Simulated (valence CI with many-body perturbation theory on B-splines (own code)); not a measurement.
Th³⁹⁺: E2, M1 decay

Level of theory: configuration interaction combined with many-body perturbation theory (CI+MBPT): five valence electrons over a frozen Dirac-Fock core [Kr] 4d10, a basis of 7 s, 7 p, 7 d, 7 f, 4 g, 2 h functions for each j, with the one-electron correlation potential Σ1, the two-electron term Σ2, the three-electron term Σ3, Breit, model QED; selected CI, second order for the rest, scaled by the run's own slope (own B-spline code, finite nucleus).

The last digits are not significant, and no measured levels were compared; by estimate large intervals hold to a few tenths of a per cent, small ones and those within an open d or f shell to about a per cent. Among the levels kept, up to 950 cm⁻¹ of a level comes from second order outside the variational space, and about a tenth of that is noise between levels of different J, which matters for small intervals. Only levels of the ground parity were solved; by the run's estimate the other parity begins above the list, which can be wrong where configurations are misplaced.

Lines 51 to 100 of 120 in falling wavelength, among levels below 632970 cm⁻¹, chosen from the decays that carry over 1 % of a level's rate. Wavelengths and rates use the calculated energies. Electric multipoles are in the length gauge, E1 and E2 with the static RPA response of the core. S is in atomic units (e²a₀⁴ for E2 and M2, e²a₀⁶ for E3), for M1 in squared Bohr magnetons. Weak lines are less certain than strong ones. Lines between different terms over intervals too small for the method are left out, as are lines whose strength nearly cancels. Where a level lies close to another of its J and parity, the split of strength between their lines is uncertain.

Levels are named by their leading jj configuration (3d3/2^4 stands for four electrons in 3d with j = 3/2), which in mixed levels can hold well under half, so a name can repeat and another be missing. Letters in brackets count levels of one name in rising energy.

| λ vac (nm) | Upper | Lower | Type | A (s⁻¹) | S (a.u.) |
| --- | --- | --- | --- | --- | --- |
| 145.0 | (4f5/2^3 4f7/2^2) J=9/2 [b] | (4f5/2^4 4f7/2) J=9/2 [b] | M1 | 5.19e+03 | 5.86e+00 |
| 144.9 | (4f5/2^3 4f7/2^2) J=9/2 [a] | (4f5/2^4 4f7/2) J=9/2 [a] | M1 | 3.82e+03 | 4.31e+00 |
| 139.6 | (4f5/2^4 4f7/2) J=5/2 [b] | (4f5/2^4 4f7/2) J=3/2 [a] | M1 | 5.49e+03 | 3.32e+00 |
| 138.8 | (4f5/2^3 4f7/2^2) J=7/2 [a] | (4f5/2^4 4f7/2) J=7/2 [b] | M1 | 5.04e+03 | 4.00e+00 |
| 138.3 | (4f5/2^3 4f7/2^2) J=7/2 [c] | (4f5/2^4 4f7/2) J=5/2 [b] | M1 | 1.32e+03 | 1.04e+00 |
| 136.2 | (4f5/2^3 4f7/2^2) J=5/2 [c] | (4f5/2^4 4f7/2) J=5/2 [b] | M1 | 7.05e+02 | 3.96e-01 |
| 135.3 | (4f5/2^4 4f7/2) J=9/2 [b] | (4f5/2^4 4f7/2) J=7/2 [a] | M1 | 1.47e+03 | 1.35e+00 |
| 128.1 | (4f5/2^3 4f7/2^2) J=11/2 [a] | (4f5/2^4 4f7/2) J=9/2 [a] | M1 | 9.79e+03 | 9.15e+00 |
| 127.5 | (4f5/2^4 4f7/2) J=5/2 [a] | (4f5/2^5) J=5/2 | M1 | 1.26e+04 | 5.82e+00 |
| 127.3 | (4f5/2^3 4f7/2^2) J=11/2 [b] | (4f5/2^4 4f7/2) J=9/2 [b] | M1 | 2.16e+03 | 1.98e+00 |
| 125.5 | (4f5/2^3 4f7/2^2) J=7/2 [b] | (4f5/2^4 4f7/2) J=7/2 [b] | M1 | 4.97e+02 | 2.91e-01 |
| 120.8 | (4f5/2^3 4f7/2^2) J=3/2 [a] | (4f5/2^4 4f7/2) J=1/2 | M1 | 1.17e+04 | 3.06e+00 |
| 118.7 | (4f5/2^4 4f7/2) J=3/2 [a] | (4f5/2^5) J=5/2 | M1 | 7.34e+03 | 1.82e+00 |
| 117.1 | (4f5/2^3 4f7/2^2) J=17/2 [a] | (4f5/2^4 4f7/2) J=15/2 | M1 | 1.10e+04 | 1.18e+01 |
| 115.5 | (4f5/2^4 4f7/2) J=3/2 [b] | (4f5/2^4 4f7/2) J=1/2 | M1 | 2.90e+03 | 6.62e-01 |
| 114.9 | (4f5/2^3 4f7/2^2) J=5/2 [a] | (4f5/2^4 4f7/2) J=3/2 [a] | M1 | 5.08e+03 | 1.72e+00 |
| 114.2 | (4f5/2^3 4f7/2^2) J=7/2 [c] | (4f5/2^4 4f7/2) J=9/2 [b] | M1 | 2.97e+03 | 1.31e+00 |
| 112.6 | (4f5/2^3 4f7/2^2) J=9/2 [b] | (4f5/2^4 4f7/2) J=7/2 [b] | M1 | 6.61e+03 | 3.49e+00 |
| 112.1 | (4f5/2^4 4f7/2) J=5/2 [b] | (4f5/2^4 4f7/2) J=7/2 [a] | M1 | 3.50e+03 | 1.10e+00 |
| 109.9 | (4f5/2^3 4f7/2^2) J=15/2 [b] | (4f5/2^4 4f7/2) J=13/2 | M1 | 6.91e+03 | 5.44e+00 |
| 109.2 | (4f5/2^3 4f7/2^2) J=7/2 [a] | (4f5/2^4 4f7/2) J=9/2 [a] | M1 | 4.76e+02 | 1.84e-01 |
| 108.8 | (4f5/2^3 4f7/2^2) J=9/2 [c] | (4f5/2^4 4f7/2) J=7/2 [b] | M1 | 4.66e+03 | 2.22e+00 |
| 107.9 | (4f5/2^3 4f7/2^2) J=3/2 [a] | (4f5/2^4 4f7/2) J=3/2 [a] | M1 | 3.37e+03 | 6.27e-01 |
| 107.7 | (4f5/2^3 4f7/2^2) J=5/2 [a] | (4f5/2^4 4f7/2) J=5/2 [a] | M1 | 2.15e+04 | 5.97e+00 |
| 106.8 | (4f5/2^3 4f7/2^2) J=1/2 [a] | (4f5/2^4 4f7/2) J=1/2 | M1 | 4.07e+03 | 3.67e-01 |
| 106.4 | (4f5/2^3 4f7/2^2) J=5/2 [b] | (4f5/2^4 4f7/2) J=7/2 [b] | M1 | 5.58e+03 | 1.49e+00 |
| 106.2 | (4f5/2^4 4f7/2) J=1/2 | (4f5/2^5) J=5/2 | E2 | 8.10e-01 | 1.95e-03 |
| 106.0 | (4f5/2^3 4f7/2^2) J=9/2 [b] | (4f5/2^4 4f7/2) J=11/2 [a] | M1 | 5.03e+02 | 2.22e-01 |
| 103.6 | (4f5/2^4 4f7/2) J=3/2 [b] | (4f5/2^4 4f7/2) J=3/2 [a] | M1 | 6.00e+03 | 9.89e-01 |
| 102.7 | (4f5/2^3 4f7/2^2) J=9/2 [c] | (4f5/2^4 4f7/2) J=11/2 [a] | M1 | 1.67e+03 | 6.69e-01 |
| 102.0 | (4f5/2^3 4f7/2^2) J=11/2 [b] | (4f5/2^4 4f7/2) J=13/2 | M1 | 8.96e+02 | 4.23e-01 |
| 101.5 | (4f5/2^3 4f7/2^2) J=3/2 [a] | (4f5/2^4 4f7/2) J=5/2 [a] | M1 | 5.26e+02 | 8.16e-02 |
| 100.8 | (4f5/2^3 4f7/2^2) J=7/2 [b] | (4f5/2^4 4f7/2) J=9/2 [a] | M1 | 1.09e+04 | 3.30e+00 |
| 98.48 | (4f5/2^3 4f7/2^2) J=13/2 [b] | (4f5/2^4 4f7/2) J=13/2 | M1 | 1.49e+02 | 7.37e-02 |
| 97.72 | (4f5/2^4 4f7/2) J=3/2 [b] | (4f5/2^4 4f7/2) J=5/2 [a] | M1 | 1.39e+03 | 1.92e-01 |
| 96.58 | (4f5/2^3 4f7/2^2) J=9/2 [a] | (4f5/2^4 4f7/2) J=7/2 [a] | M1 | 2.62e+04 | 8.76e+00 |
| 96.53 | (4f5/2^3 4f7/2^2) J=1/2 [a] | (4f5/2^4 4f7/2) J=3/2 [a] | M1 | 2.07e+04 | 1.38e+00 |
| 96.29 | (4f5/2^3 4f7/2^2) J=11/2 [b] | (4f5/2^4 4f7/2) J=11/2 [a] | M1 | 1.76e+03 | 6.99e-01 |
| 95.67 | (4f5/2^3 4f7/2^2) J=5/2 [a] | (4f5/2^4 4f7/2) J=7/2 [a] | M1 | 9.46e+03 | 1.84e+00 |
| 95.01 | (4f5/2^3 4f7/2^2) J=13/2 [c] | (4f5/2^4 4f7/2) J=13/2 | M1 | 1.45e+03 | 6.45e-01 |
| 93.14 | (4f5/2^3 4f7/2^2) J=13/2 [b] | (4f5/2^4 4f7/2) J=11/2 [a] | M1 | 3.49e+03 | 1.46e+00 |
| 93.10 | (4f5/2^3 4f7/2^2) J=7/2 [c] | (4f5/2^4 4f7/2) J=7/2 [b] | M1 | 2.31e+03 | 5.52e-01 |
| 92.27 | (4f5/2^3 4f7/2^2) J=9/2 [b] | (4f5/2^4 4f7/2) J=9/2 [a] | M1 | 2.33e+02 | 6.78e-02 |
| 92.17 | (4f5/2^3 4f7/2^2) J=5/2 [c] | (4f5/2^4 4f7/2) J=7/2 [b] | M1 | 1.85e+03 | 3.23e-01 |
| 90.03 | (4f5/2^3 4f7/2^2) J=13/2 [c] | (4f5/2^4 4f7/2) J=11/2 [a] | M1 | 9.43e+02 | 3.57e-01 |
| 89.72 | (4f5/2^3 4f7/2^2) J=9/2 [c] | (4f5/2^4 4f7/2) J=9/2 [a] | M1 | 8.55e+02 | 2.29e-01 |
| 87.41 | (4f5/2^3 4f7/2^2) J=7/2 [a] | (4f5/2^4 4f7/2) J=5/2 [a] | M1 | 1.20e+04 | 2.38e+00 |
| 86.99 | (4f5/2^3 4f7/2^2) J=17/2 [b] | (4f5/2^4 4f7/2) J=15/2 | M1 | 6.18e+00 | 2.72e-03 |
| 86.84 | (4f5/2^3 4f7/2^2) J=13/2 [b] | (4f5/2^4 4f7/2) J=15/2 | M1 | 1.40e+03 | 4.77e-01 |
| 84.80 | (4f5/2^3 4f7/2^2) J=11/2 [b] | (4f5/2^4 4f7/2) J=9/2 [a] | M1 | 5.66e+02 | 1.54e-01 |

The calculation behind this needed 5.1 min of wall time on one thread of Intel Xeon at 2.3 GHz. The host was shared, so the time is rough.
